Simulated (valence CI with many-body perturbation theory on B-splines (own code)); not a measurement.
Pa¹⁹⁺: E2, M1 decay

Calculated by valence CI with perturbative core correlation (CI+MBPT): four valence electrons over a frozen Dirac-Fock core [Xe] 4f14, radial functions for each j: 9 s, 9 p, 10 d, 8 f, 5 g, 3 h, 1 i, with the one-electron correlation potential Σ1, the two-electron term Σ2, the three-electron term Σ3, Breit, model QED; selected CI, second order for the rest (own B-spline code, finite nucleus).

No measured levels were compared; by estimate terms of the open shell hold to 2 to 4 % of their energy, and close levels can change places. Only levels of the ground parity were solved; by the run's estimate the other parity begins above the list, which can be wrong where configurations are misplaced.

Lines 1 to 50 of 120 in falling wavelength, among levels below 47.571 eV, chosen from the decays that carry over 1 % of a level's rate. Wavelengths and rates use the calculated energies, so an error of 3000 cm⁻¹ moves a line at 15360 Å by 46 % and its rate by three times that or more. Electric multipoles are in the length gauge, E1 and E2 with the static RPA response of the core. S is in atomic units (e²a₀⁴ for E2 and M2, e²a₀⁶ for E3), for M1 in squared Bohr magnetons. Weak lines are less certain than strong ones. Lines between different terms over intervals too small for the method are left out, as are lines whose strength nearly cancels. The highest levels of a list are the least certain.

Levels are named by their leading jj configuration (3d3/2^4 stands for four electrons in 3d with j = 3/2), which in mixed levels can hold well under half, so a name can repeat and another be missing. Letters in brackets count levels of one name in rising energy.

```csv
λ vac (Å),Upper,Lower,Type,A (s⁻¹),S (a.u.)
16040,(5d3/2^2 5d5/2^2) J=6,(5d3/2^2 5d5/2^2) J=5,M1,1.87e+00,3.71e+00
15360,(5d3/2^3 5d5/2) J=3,(5d3/2^3 5d5/2) J=2,M1,4.48e+00,4.22e+00
15250,(5d3/2^3 5d5/2) J=3,(5d3/2^3 5d5/2) J=4,M1,2.81e+00,2.58e+00
4796,(5d3/2^2 5d5/2^2) J=1,(5d3/2^2 5d5/2^2) J=0 [a],M1,1.15e+02,1.41e+00
4533,(5d3/2^3 5d5/2) J=2,(5d3/2^3 5d5/2) J=1,M1,2.32e+02,4.01e+00
4530,(5d3/2^2 5d5/2^2) J=4 [b],(5d3/2^2 5d5/2^2) J=3 [a],M1,7.82e+01,2.43e+00
4044,(5d3/2^2 5d5/2^2) J=2 [d],(5d3/2^2 5d5/2^2) J=2 [c],M1,1.20e+02,1.47e+00
3859,(5d3/2 5d5/2^3) J=3 [c],(5d3/2 5d5/2^3) J=2 [a],M1,1.10e+02,1.64e+00
3583,(5d3/2^2 5d5/2^2) J=2 [b],(5d3/2^2 5d5/2^2) J=2 [a],M1,1.29e+02,1.10e+00
3444,(5d3/2^2 5d5/2^2) J=4 [c],(5d3/2^2 5d5/2^2) J=3 [b],M1,7.26e+01,9.90e-01
2919,(5d3/2 5d5/2^3) J=2 [b],(5d3/2 5d5/2^3) J=2 [a],M1,1.10e+02,5.07e-01
2864,(5d3/2 5d5/2^3) J=0,(5d3/2 5d5/2^3) J=1 [a],M1,2.89e+02,2.52e-01
2721,(5d3/2 5d5/2^3) J=1 [b],(5d3/2^2 5d5/2^2) J=0 [b],M1,3.80e+02,8.52e-01
2398,(5d3/2^2 5d5/2^2) J=4 [c],(5d3/2^2 5d5/2^2) J=5,M1,6.00e+01,2.76e-01
2195,(5d3/2^2 5d5/2^2) J=2 [d],(5d3/2^2 5d5/2^2) J=2 [b],M1,1.44e+02,2.82e-01
2087,(5d3/2^2 5d5/2^2) J=2 [d],(5d3/2^2 5d5/2^2) J=3 [b],M1,6.55e+01,1.10e-01
2051,(5d3/2^2 5d5/2^2) J=2 [c],(5d3/2^2 5d5/2^2) J=2 [a],M1,2.16e+02,3.46e-01
2033,(5d3/2 5d5/2^3) J=2 [b],(5d3/2 5d5/2^3) J=1 [a],M1,1.25e+02,1.95e-01
2021,(5d3/2 5d5/2^3) J=3 [c],(5d3/2 5d5/2^3) J=4 [a],M1,2.07e+02,4.43e-01
1917,(5d3/2^2 5d5/2^2) J=4 [a],(5d3/2^3 5d5/2) J=3,M1,6.70e+02,1.58e+00
1909,(5d3/2^2 5d5/2^2) J=4 [c],(5d3/2^2 5d5/2^2) J=4 [a],M1,7.97e+02,1.85e+00
1842,(5d3/2^2 5d5/2^2) J=3 [a],(5d3/2^3 5d5/2) J=3,M1,3.37e+03,5.47e+00
1837,(5d3/2 5d5/2^3) J=3 [a],(5d3/2^2 5d5/2^2) J=4 [b],M1,5.20e+02,8.36e-01
1810,(5d3/2 5d5/2^3) J=2 [a],(5d3/2^2 5d5/2^2) J=2 [c],M1,6.15e+02,6.77e-01
1797,(5d3/2^2 5d5/2^2) J=2 [d],(5d3/2^2 5d5/2^2) J=1,M1,1.96e+01,2.11e-02
1784,(5d3/2 5d5/2^3) J=1 [b],(5d3/2^2 5d5/2^2) J=2 [d],M1,2.00e+03,1.26e+00
1772,(5d3/2 5d5/2^3) J=3 [c],(5d3/2^2 5d5/2^2) J=2 [d],M1,4.87e+02,7.04e-01
1772,(5d3/2^2 5d5/2^2) J=2 [a],(5d3/2^3 5d5/2) J=2,M1,1.93e+03,1.99e+00
1744,(5d3/2 5d5/2^3) J=2 [b],(5d3/2 5d5/2^3) J=3 [a],M1,4.19e+02,4.11e-01
1703,(5d3/2^2 5d5/2^2) J=4 [a],(5d3/2^3 5d5/2) J=4,M1,5.13e+03,8.46e+00
1701,(5d3/2 5d5/2^3) J=3 [b],(5d3/2^2 5d5/2^2) J=2 [c],M1,1.53e+02,1.96e-01
1688,(5d3/2^3 5d5/2) J=1,(5d3/2^4) J=0,M1,5.59e+03,2.99e+00
1645,(5d3/2^2 5d5/2^2) J=3 [a],(5d3/2^3 5d5/2) J=2,M1,2.61e+03,3.01e+00
1636,(5d3/2 5d5/2^3) J=1 [a],(5d3/2^2 5d5/2^2) J=2 [b],M1,8.10e+02,3.95e-01
1578,(5d5/2^4) J=4,(5d3/2 5d5/2^3) J=3 [b],M1,7.70e+02,1.01e+00
1547,(5d3/2 5d5/2^3) J=5,(5d3/2^2 5d5/2^2) J=4 [b],M1,2.90e+03,4.38e+00
1544,(5d3/2 5d5/2^3) J=2 [b],(5d3/2^2 5d5/2^2) J=2 [d],M1,4.01e+02,2.74e-01
1481,(5d3/2 5d5/2^3) J=4 [a],(5d3/2^2 5d5/2^2) J=5,M1,6.56e+02,7.12e-01
1447,(5d3/2^2 5d5/2^2) J=2 [d],(5d3/2^2 5d5/2^2) J=3 [a],M1,8.57e+01,4.81e-02
1441,(5d3/2^2 5d5/2^2) J=5,(5d3/2^3 5d5/2) J=4,M1,3.19e+03,3.90e+00
1404,(5d3/2 5d5/2^3) J=1 [a],(5d3/2^2 5d5/2^2) J=1,M1,4.06e+03,1.25e+00
1391,(5d3/2 5d5/2^3) J=5,(5d3/2^2 5d5/2^2) J=6,M1,1.58e+03,1.73e+00
1361,(5d3/2^2 5d5/2^2) J=2 [d],(5d3/2^2 5d5/2^2) J=2 [a],M1,2.66e+01,1.24e-02
1346,(5d3/2^2 5d5/2^2) J=1,(5d3/2^3 5d5/2) J=2,M1,6.98e+03,1.90e+00
1346,(5d3/2 5d5/2^3) J=6,(5d3/2^2 5d5/2^2) J=6,M1,3.23e+03,3.79e+00
1334,(5d3/2^2 5d5/2^2) J=0 [b],(5d3/2^2 5d5/2^2) J=1,M1,4.21e+03,3.71e-01
1328,(5d3/2 5d5/2^3) J=3 [c],(5d3/2^2 5d5/2^2) J=4 [c],M1,3.70e+03,2.25e+00
1325,(5d3/2^2 5d5/2^2) J=0 [a],(5d3/2^3 5d5/2) J=1,M1,1.74e+04,1.50e+00
1325,(5d3/2^2 5d5/2^2) J=3 [b],(5d3/2^3 5d5/2) J=3,M1,7.48e+02,4.51e-01
1322,(5d3/2^2 5d5/2^2) J=6,(5d3/2^3 5d5/2) J=4,E2,1.69e+00,7.92e-02
```

Time and hardware: the calculation behind this needed 2.7 min (wall time) on one thread of Arm Neoverse V1. The host was shared, so the time is rough.
